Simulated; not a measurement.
A set of 12 reactions (group exchange), with CCSD(T)/CBS values in kJ/mol:

```tsv
reaction	ΔE
`N[SiH2][GaH2]` + `COC(C)C` → `CO[SiH2]N` + `C[CH](C)[GaH2]`	-134.6
`B[Si](O)(O)F` + `[CH3][Ga]([CH3])[F]` → `B[CH2][Ga]([CH3])[F]` + `O[SiH](O)F`	-67.1
`[F][InH][SeH]` + `C=C(F)[SiH3]` → `C=C(F)[SiH2][SeH]` + `[F][InH2]`	52.4
`C[CH2][Al]([NH2])[F]` + `N=C=C(O)O` → `C[CH2][Al]([OH])[F]` + `N=C=C(N)O`	-65.9
`BCC(C)N` + `C[SiH](N)S` → `B[SiH](C)S` + `CC(N)CN`	153.1
`[F][Hf]([F])([Cl])[Cl]` + `C#C` → `C#[C][Hf]([F])([Cl])[Cl]` + H–F	140.5
`C[B]([GeH3])[SeH]` + CH₄ → `C[B](C)[GeH3]` + H₂Se	97.7
`BCC(B)C` + `CO[SiH](O)F` → `B[Si](O)(F)OC` + `BC(C)C`	51.2
`[OH][Sc]([OH])[F]` + CH₄ → `[CH3][Sc]([OH])[OH]` + H–F	243.1
`[NH2][AlH][SiH2]S` + `C#CN` → `NC#[C][AlH][NH2]` + `[SiH3]S`	-70.8
`C=[CH][AlH][NH2]` + `CNC` → `CN[CH2][AlH][NH2]` + `C=C`	20.1
`[F][Hf]([F])([Cl])[Cl]` + `c1ccccc1` → `[F][Hf]([F])([Cl])[c]1ccccc1` + HCl	190.5
```

Gas-phase electronic energies from the program, PBE0-D4/def2-TZVP geometries. CBS: MP2 limit from def2 TZ/QZ plus the TZ coupled-cluster correction, frozen cores. This one scheme is used for every species. Functionals use def2-TZVPP. B3LYP here is the variant with VWN-RPA as its local correlation; programs differ in this. Elements past krypton have def2 core potentials. For Ga, Ge, Hf, In, Sc, Se outer-core shells are correlated without core-valence functions, which leaves a few kJ/mol of doubt a bond. Scalar relativity is left out up to krypton. One conformer a species, not always the lowest.

Task: Give the mean, mean absolute and largest difference (level minus CCSD(T)/CBS, kJ/mol) for: PBE-D4, r2SCAN-D4, PBE0-D4, B3LYP-D4, ωB97X-V, ωB97M-V, r2SCAN, HF/def2-TZVPP, MP2/def2-TZVPP, CCSD(T)/def2-TZVPP, MP2/def2-QZVPP, SCS-MP2/def2-QZVPP, HF/CBS(def2), CCSD/CBS(def2). (Estimate.)

Result: Computed: 
```
             level  mean  mean absolute  largest
            PBE-D4   4.3            8.2     24.2
         r2SCAN-D4   4.6            6.2     20.3
           PBE0-D4   3.3            6.3     19.0
          B3LYP-D4   1.8            5.8     18.3
           ωB97X-V   3.1            7.6     17.6
           ωB97M-V   2.2            5.9     12.0
            r2SCAN   5.0            6.6     21.1
     HF/def2-TZVPP   0.7           15.5    -57.7
    MP2/def2-TZVPP  -0.4            7.1     16.9
CCSD(T)/def2-TZVPP  -0.4            2.8      6.8
    MP2/def2-QZVPP  -0.1            6.8     18.3
SCS-MP2/def2-QZVPP  -0.6            3.7     -9.4
      HF/CBS(def2)   0.8           15.8    -56.2
    CCSD/CBS(def2)  -0.2            2.5    -10.1
```

The largest T1 diagnostic in the set is 0.016, for `[F][InH2]` (customary mark 0.02).

CCSD(T)/CBS is a level of theory with its own doubt, and the functionals carry their triple-zeta basis error, so these figures describe this set and don't rank the functionals.

Wall times of runs on species here (2 to 15 atoms): PBE-D4/def2-TZVPP single point (45 runs), 0.2 to 7.5 s each on 2 to 4 threads, plus one NVIDIA H100 GPU for one of the runs; CCSD(T)/def2-QZVPP single point (11 runs), 0.75 s to 2.9 min each on 2 threads, plus one NVIDIA H100 GPU for 4 of the runs; wB97M-V/def2-TZVPP single point (45 runs), 0.55 to 31 s each on 2 to 4 threads, plus one NVIDIA H100 GPU for one of the runs; CCSD(T)/def2-TZVPP single point (45 runs), 0.25 s to 17 min each on 2 to 4 threads, plus one NVIDIA H100 GPU for 4 of the runs. They ran on various AMD EPYC, Arm Neoverse and Intel Xeon processors (where recorded). Some hosts and some GPUs were shared with other jobs. The program was a development build.
